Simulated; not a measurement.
cis-Ag(acnacMe)2 (C12H20AgN2O2). Charge 0, multiplicity 2. Geometry PBE-D4/def2-SVP, basis def2-TZVP.

```csv
run,HOMO (eV),LUMO (eV)
A,-5.55,-3.08
B,-4.30,-3.71
C,-4.62,-3.70
D,-7.65,-1.22
```

In the def2 sets Ag takes a core potential; there is no spin–orbit coupling. Single mean-field runs in def2-TZVP are fitted with def2-universal-jkfit. Another isomer (doublet) lies 0.50 eV lower at PBE0-D4/def2-TZVP; other spin states weren't run for this one.

HOMO and LUMO are taken over both spins.

Q: The runs used PBE, PBE0, r2SCAN, ωB97X-V. Estimate which is which.

A: A PBE0 (25 % exact exchange); B PBE (0 % exact exchange); C r2SCAN (0 % exact exchange); D ωB97X-V (range-separated). Exact exchange lowers occupied and raises empty levels; among semilocal functionals meta-GGAs tend to open the gap a little, and such runs are hard to tell apart. The gap grows from 0.59 eV (PBE) to 6.43 eV (ωB97X-V).

Timing: 4 timed runs behind this (inputs of 37 atoms) needed 13 to 31 s of wall time each, on one NVIDIA H100 GPU, with 2 threads of AMD EPYC 7R13. The hosts and some GPUs were shared, and the program was a development build.
